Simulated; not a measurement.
Exchange energies: the exact (Fock) value of the Kohn-Sham orbitals and density-functional approximations, in hartree. Species: Og [Rn] 5f14 6d10 7s2 7p6; As [Ar] 3d10 4s2 4p3. All-electron calculation, non-relativistic Kohn-Sham, LDA (Slater exchange, Perdew-Wang correlation), spin-polarised, spherical densities, point nucleus. Program: a radial shooting solver on a logarithmic mesh with Libxc functionals. Every spin shell is full or empty, so the densities are truly spherical. Functionals are evaluated on that one density, not self-consistently.

functional        Og        As
exact       -645.651  -81.3170
LDA          -624.88   -76.769
B88          -645.74   -81.484
PBEsol       -635.54   -79.314
PW86         -642.17   -81.504
OPTX         -660.45   -82.072
WC           -642.06   -80.611
SOGGA        -635.51   -79.300
G96          -648.55   -81.684
EV93         -641.56   -81.486
TPSS         -642.18   -81.369
revTPSS      -639.86   -80.782
SCAN         -645.10   -81.593
Tao-Mo       -640.20   -80.902
TASK         -635.31   -79.342
MVS          -645.49   -81.411

Timing: of two timed runs behind this, the shorter took 0.31 s of wall time and the longer 0.49 s, on one thread (processor not recorded).
